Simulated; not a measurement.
Effect of the nuclear size on neutral darmstadtium, [Rn] 5f14 6d9 7s1. Method: Dirac Kohn-Sham, LDA (Slater exchange, Perdew-Wang correlation), spin-unpolarised, spherical densities, finite nucleus; open shells are shared between the two j in proportion to 2j + 1; Fermi nuclear charge, rms radius 6.05 fm; computed with a radial shooting solver on a logarithmic mesh with Libxc functionals. The rms radius is varied about that value; shifts are against it.

rms radius (fm)  total energy shift (eV)  density at nucleus (e/bohr^3)  1s1/2 shift (meV)  2s1/2 shift (meV)  6s1/2 shift (meV)  6p1/2 shift (meV)  7s1/2 shift (meV)  6d5/2 shift (meV)  7p1/2 (empty) shift (meV)
5.3501                              -480                      3.237e+07            -173000             -35900               -173              -23.0              -17.8               3.25                     -0.596
5.5257                              -360                      3.146e+07            -130000             -27000               -130              -17.3              -13.4               2.44                     -0.448
6.0522                                 0                      2.903e+07              0.000              0.000              0.000              0.000              0.000              0.000                      0.000
6.5364                               335                      2.712e+07             121000              25000                120               16.1               12.4              -2.27                      0.420
7.1174                               741                      2.515e+07             267000              55300                266               35.8               27.4              -5.03                      0.934

Slopes of the eigenvalues against <r^2> in GHz/fm^2, as finite differences over the two radii next to the reference (eigenvalue slopes, not the field-shift constants of lines): 1s1/2 4960000, 2s1/2 1030000, 6s1/2 4960, 6p1/2 663, 7s1/2 512, 6d5/2 -93.5, 7p1/2 (empty) 17.2.

Cost: 5 timed runs behind this took 0.25 s of wall time each, on one thread (processor not recorded).
